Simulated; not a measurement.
Molecule: bifluoride, HF₂ (charge -1, singlet). It need not be the lowest isomer of its formula. 
Structure (B3LYP-D3(BJ)/def2-TZVP minimum search):
SMILES: F.[F-]
```xyz
3

F      0.0000     0.0000    -1.1497
H      0.0000     0.0000     0.0000
F      0.0000     0.0000     1.1497
```
Charge -1, spin multiplicity 1.

Wanted: vertical ionisation energy (to the doublet state of charge +0; each state is the SCF solution reached for its spin), in eV. Cores are frozen in the correlated levels unless marked. Open shells are spin-unrestricted. No spin-orbit coupling. No relativistic terms. Anions need diffuse functions: aug- sets have them; def2-D sets add few. Basis-set limits of correlation are two-point, X^-3; Hartree-Fock from the larger set.

```tsv
level	program	vertical ionisation energy (eV)
SVWN5/def2-TZVPD	unnamed code	5.75
PBE/def2-TZVPD	unnamed code	5.41
r2SCAN/def2-TZVPD	unnamed code	5.57
B3LYP/def2-TZVPD	unnamed code	5.93
PBE0/def2-TZVPD	unnamed code	5.84
BHLYP/def2-TZVPD	unnamed code	5.90
CAM-B3LYP/def2-TZVPD	unnamed code	6.14
```

Task: Predict the CCSD(T)/CBS(def2-TZVPPD,def2-QZVPPD) result.

Result: 6.34 eV
